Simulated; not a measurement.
Reactions of `C[O][SnH]([F])[O]C`.

Isolated molecules relaxed with PBE0-D4/def2-TZVP; ΔE leaves out vibrations. CCSD(T)/CBS is the MP2 limit (def2-TZVPP, def2-QZVPP) plus CCSD(T) − MP2 in def2-TZVPP, frozen cores. This one scheme is used for every species. def2 core potentials past Kr. For Sn, W outer-core shells are correlated without core-valence functions, which leaves a few kJ/mol of doubt a bond. One conformer a species, not always the lowest.

**Question.** Order these by ΔE at CCSD(T)/CBS, lowest first. (Estimate.)
A. `C[O][SnH]([F])[O]C` + `[NH2][W](=[O])(=[O])[Cl]` → `C[O][SnH]([Cl])[O]C` + `[NH2][W](=[O])(=[O])[F]`
B. `C[O][SnH]([F])[O]C` + NH₃ → `C[O][SnH]([NH2])[O]C` + H–F
C. `C[O][SnH]([F])[O]C` + `BN[SiH2]Cl` → `C[O][SnH]([F])[Cl]` + `BN[SiH2]OC`

**Answer.** C (-0.67 eV), A (-0.29 eV), B (+0.61 eV).

Largest T1 diagnostic: 0.022, for `[NH2][W](=[O])(=[O])[F]`.

Wall-clock times of runs on species here: PBE0-D4/def2-TZVP vibrational analysis (6 runs), 1.2 s to 2 min each. They ran on 2 to 4 threads of various AMD EPYC and Intel Xeon processors (where recorded). Some shared hosts; development build.
